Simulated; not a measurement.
Values are calculated unless marked as measured or tabulated.
Question: Ionisation of the einsteinium ion Es26+, [Xe] 4f14 5d5, to [Xe] 4f14 5d4 as the strength of local exchange is varied. Level of theory: Dirac Kohn-Sham, Slater X-alpha exchange (alpha = 2/3 is LDA exchange), no correlation, spin-unpolarised, spherical densities, finite nucleus; open shells fill j = l - 1/2 first; Fermi nuclear charge, rms radius 5.85 fm (estimated from 0.836 A^(1/3) + 0.57 fm) (a radial shooting solver on a logarithmic mesh with Libxc functionals).

alpha  E(Es26+) (hartree)  exchange (hartree)  IE (eV)  -e of the level emptied (eV)  <r> of it (bohr)
0.648         -33669.7198           -482.1921   735.77                719.00 (5d5/2)            0.6789
0.657         -33676.4175           -488.9755   736.41                719.64 (5d5/2)            0.6785
0.667         -33683.8608           -496.5155   737.12                720.35 (5d5/2)            0.6782
0.85          -33820.3307           -635.0128   750.21                733.41 (5d5/2)            0.6718
1.046         -33967.0379           -784.4354   764.37                747.54 (5d5/2)            0.6652
x             -33919.8208           -736.2841   759.80                742.99 (5d5/2)            0.6673

Which alpha was used in the last row?

Answer: alpha = 0.983. NIST Atomic Spectra Database: 738 +/- 4 eV (theoretical). The Delta-SCF value meets it near alpha = 0.68. Spin polarisation and multiplet splitting are left out, so open shells lie too high by an amount that depends on their filling.

Beside tabulated values, note that spin-unpolarised runs miss the spin-polarisation part of the exchange energy of open shells.

Cost: 12 timed runs behind this took 0.18 to 0.2 s of wall time each (median 0.19 s), on one thread (processor not recorded).
